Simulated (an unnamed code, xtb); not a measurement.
One start relaxed at several levels (xtb for GFN2-xTB, else the unnamed code in def2-TZVP; the unnamed code runs unrestricted): AlCl2 (intended: SMILES [Cl][Al][Cl]), every atom displaced at random, sigma 0.10 A.

```xyz
3

Al     0.0706     0.4820     0.1029
Cl    -0.6982    -0.1216    -1.6118
Cl     0.6277    -0.3603     1.5090
```
Charge 0, spin multiplicity 2.

Bonds are judged by distance (1.2 times the sum of covalent radii, 1.32 for bridging hydrogen, 1.5 where pieces are held stiffly; atoms across a flat four-ring of two O, N, S or halogen bridges, and doubly bridged s-block atoms, are not joined).

The multiplicity alone is fixed; the levels may sit in different spatial states.

```
level     first stationary point  lowering from it (kcal/mol)  final structure  point group  Al–Cl bonds (Å)  lowest mode (cm⁻¹)  rough cost (core-s, shared machine)
--------  ----------------------  ---------------------------  ---------------  -----------  ---------------  ------------------  -----------------------------------
GFN2-xTB                 minimum                          0.0       same bonds          C2v            2.050                  93                                    -
PBE                      minimum                          0.0       same bonds          C2v            2.121                 137                                   30
r2SCAN0                  minimum                          0.0       same bonds          C2v              [?]                 [?]                                   90
```

**Question.** Estimate the withheld r2SCAN0 entries.

**Answer.** 
- r2SCAN0, Al–Cl bonds (Å): 2.095
- r2SCAN0, lowest mode (cm⁻¹): 149

GFN2-xTB: This xTB method has no spin polarisation; the multiplicity only sets the occupations.
PBE, r2SCAN0: At the end point <S²> = 0.75.
